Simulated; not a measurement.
Results of a calculation; reference values are marked as such.
Fm23+, 77 electrons, occupied as [Xe] 4f14 5d9.

Level of theory: scalar-relativistic Kohn-Sham, SCAN, spin-polarised, spherical densities, finite nucleus; open shells are filled with parallel spins first (spin-orbit coupling, left out, can overturn this in heavy ions); meta-GGA in the generalised Kohn-Sham scheme; Fermi nuclear charge, rms radius 5.89 fm (estimated from 0.836 A^(1/3) + 0.57 fm) (a radial shooting solver on a logarithmic mesh with Libxc functionals).

Energy parts (eV):
total: -939180.22
kinetic: 1148675.80
electron-nucleus: -2374211.68
Hartree: 300760.95
exchange-correlation: -14405.28

Orbitals (lengths in bohr, moments of r in powers of bohr; r(max) is where P^2 peaks; r(90%) holds 90 % of the orbital's charge):
| orbital | occ. | eigenvalue (eV) | r(max) | r(90%) | <r^2> |
|---|---|---|---|---|---|
| 1s up | 1 | -143264.2 | 0.006917 | 0.0224 | 0.0002050 |
| 1s down | 1 | -143264.2 | 0.006917 | 0.0224 | 0.0002050 |
| 2s up | 1 | -28175.20 | 0.04222 | 0.0789 | 0.003024 |
| 2s down | 1 | -28174.98 | 0.04222 | 0.0789 | 0.003024 |
| 2p up | 3 | -22752.78 | 0.03707 | 0.0789 | 0.002844 |
| 2p down | 3 | -22752.54 | 0.03707 | 0.0789 | 0.002844 |
| 3s up | 1 | -7730.193 | 0.1202 | 0.191 | 0.01939 |
| 3s down | 1 | -7730.070 | 0.1202 | 0.191 | 0.01939 |
| 3p up | 3 | -6248.305 | 0.1251 | 0.204 | 0.02158 |
| 3p down | 3 | -6248.151 | 0.1251 | 0.204 | 0.02158 |
| 3d up | 5 | -5121.749 | 0.1029 | 0.193 | 0.01814 |
| 3d down | 5 | -5121.503 | 0.1029 | 0.193 | 0.01814 |
| 4s up | 1 | -2469.768 | 0.2665 | 0.398 | 0.08755 |
| 4s down | 1 | -2469.369 | 0.2666 | 0.398 | 0.08756 |
| 4p up | 3 | -1984.330 | 0.2886 | 0.437 | 0.1044 |
| 4p down | 3 | -1984.002 | 0.2886 | 0.437 | 0.1044 |
| 4d up | 5 | -1552.048 | 0.2908 | 0.461 | 0.1126 |
| 4d down | 5 | -1551.655 | 0.2909 | 0.461 | 0.1125 |
| 4f up | 7 | -1118.251 | 0.2485 | 0.461 | 0.1054 |
| 4f down | 7 | -1117.823 | 0.2485 | 0.461 | 0.1053 |
| 5s up | 1 | -967.4160 | 0.5378 | 0.777 | 0.3430 |
| 5s down | 1 | -965.6897 | 0.5374 | 0.777 | 0.3427 |
| 5p up | 3 | -804.3328 | 0.5965 | 0.865 | 0.4234 |
| 5p down | 3 | -802.4263 | 0.5963 | 0.865 | 0.4232 |
| 5d up | 5 | -643.8997 | 0.6497 | 0.961 | 0.5144 |
| 5d down | 4 | -642.0036 | 0.6493 | 0.962 | 0.5147 |

The highest occupied level is 5d down at -642.00 eV. Spin moment in Bohr magnetons: 1. The electron density at the nucleus is 1.367e+07 e/bohr^3 (large components only).

The run behind this took 0.26 s (wall time) on one thread (processor not recorded).
